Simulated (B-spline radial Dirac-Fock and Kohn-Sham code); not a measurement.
## Magnetic form factor of the 5f shell of Es

System: neutral einsteinium, configuration 1s2 2s2 2p6 3s2 3p6 3d10 4s2 4p6 4d10 4f14 5s2 5p6 5d10 5f11 6s2 6p6 6d2 (an excited configuration).

The run's input, task.json:

```json
{"items": [{
  "Z": 99,
  "q": 0,
  "cfg": [[1, 0, 2], [2, 0, 2], [2, 1, 6], [3, 0, 2], [3, 1, 6], [3, 2, 10], [4, 0, 2], [4, 1, 6], [4, 2, 10], [4, 3, 14], [5, 0, 2], [5, 1, 6], [5, 2, 10], [5, 3, 11], [6, 0, 2], [6, 1, 6], [6, 2, 2]],
  "A": 252,
  "rrms": 5.8505,
  "do": ["scatter"],
  "s": [0.0, 0.09, 0.11, 0.13, 0.15, 0.18, 0.21, 0.25, 0.3, 0.35, 0.42, 0.49, 0.58, 0.69, 0.82, 0.98, 1.16, 1.37, 1.63, 1.93, 2.29, 2.72, 3.22],
  "pz": [0, 0.1, 0.2, 0.3, 0.4, 0.5, 0.6, 0.8, 1.0, 1.2, 1.4, 1.6, 1.8, 2.0, 2.5, 3.0, 4.0, 5.0, 7.0, 10.0, 15.0, 20.0, 30.0, 40.0, 60.0, 100.0],
  "hv_scatter": [1000, 2000, 8047.8, 10000, 17479.3, 30000, 50000, 100000]
}]}
```

Launch: `python xray_run.py task.json out`

The computed values come from a B-spline atomic structure program: relativistic Hartree-Fock (Dirac-Fock) wave functions, averaged over the configuration. ⟨j_K⟩ is the integral of the 5f radial density with the spherical Bessel function j_K(4πsr), s = sin θ/λ.

```
s (Å⁻¹)     ⟨j0⟩     ⟨j2⟩    ⟨j4⟩    ⟨j6⟩
      0   1.0000   0.0000  0.0000  0.0000
   0.09   0.9097   0.0351  0.0007  0.0000
   0.11   0.8693   0.0501  0.0015  0.0000
   0.13   0.8238   0.0665  0.0028  0.0001
   0.15   0.7746   0.0836  0.0045  0.0002
   0.18   0.6963   0.1093  0.0082  0.0006
   0.21   0.6159   0.1336  0.0132  0.0012
   0.25   0.5103   0.1619  0.0216  0.0026
    0.3   0.3879   0.1883  0.0341  0.0052
   0.35   0.2813   0.2038  0.0478  0.0091
   0.42   0.1630   0.2086  0.0667  0.0161
   0.49   0.0796   0.1975  0.0830  0.0244
   0.58   0.0151   0.1687  0.0976  0.0357
   0.69  -0.0174   0.1244  0.1046  0.0484
   0.82  -0.0192   0.0747  0.0996  0.0593
   0.98  -0.0022   0.0302  0.0810  0.0648
   1.16   0.0161   0.0040  0.0548  0.0616
   1.37   0.0251  -0.0042  0.0283  0.0499
```

Radial moments of the shell: ⟨r²⟩ = 1.616, ⟨r⁴⟩ = 6.228, ⟨r⁶⟩ = 57.41 in powers of bohr.
